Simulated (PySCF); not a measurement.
**Removing the step error of a finite difference**

System: C$_{4}$H$_{12}$Si (SMILES CC(C)(C)[SiH3]), singlet, geometry from GFN2-xTB. Level: PBE/6-31G, polarisability (PySCF). Sums are taken with unrounded values, so a last digit can differ.

Second differences of the energy in a field along z gave a polarisability along z of 62.674 bohr³ at step 0.005 and 62.779 bohr³ at step 0.02 (atomic units).

Question: Extrapolate to zero step.

Answer: The leading error of a symmetric difference goes as h², so A(h) = A0 + c h². Then c = (62.779 - (62.674))/(0.02² - 0.005²) = 281 (atomic units) and A0 = 62.674 - c × 0.005² = 62.667 bohr³. The analytic value from the same program and level is 62.667 bohr³: the smaller step missed it by 0.007, the extrapolation by 0.000.
